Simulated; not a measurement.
Q: Neutral mendelevium: order these configurations by energy. Method: non-relativistic Kohn-Sham, PBE, spin-polarised, spherical densities, point nucleus; computed with a radial shooting solver on a logarithmic mesh with Libxc functionals. Open shells are filled with parallel spins first. [Rn] 5f12 6d1 7s2; [Rn] 5f12 7s2 7p1; [Rn] 5f13 6d1 7s1; [Rn] 5f13 7s1 7p1; [Rn] 5f13 7s2; [Rn] 5f14 6d1; [Rn] 5f14 7p1; [Rn] 5f14 7s1.

A: From the lowest, in eV above it: [Rn] 5f14 7s1 0.000; [Rn] 5f14 7p1 1.459; [Rn] 5f14 6d1 2.009; [Rn] 5f13 7s2 8.211; [Rn] 5f13 6d1 7s1 9.164; [Rn] 5f13 7s1 7p1 9.820; [Rn] 5f12 6d1 7s2 22.479; [Rn] 5f12 7s2 7p1 25.185.

Run times: 8 timed runs behind this took 0.6 to 6.9 s of wall time each (median 0.64 s), on one thread (processor not recorded).
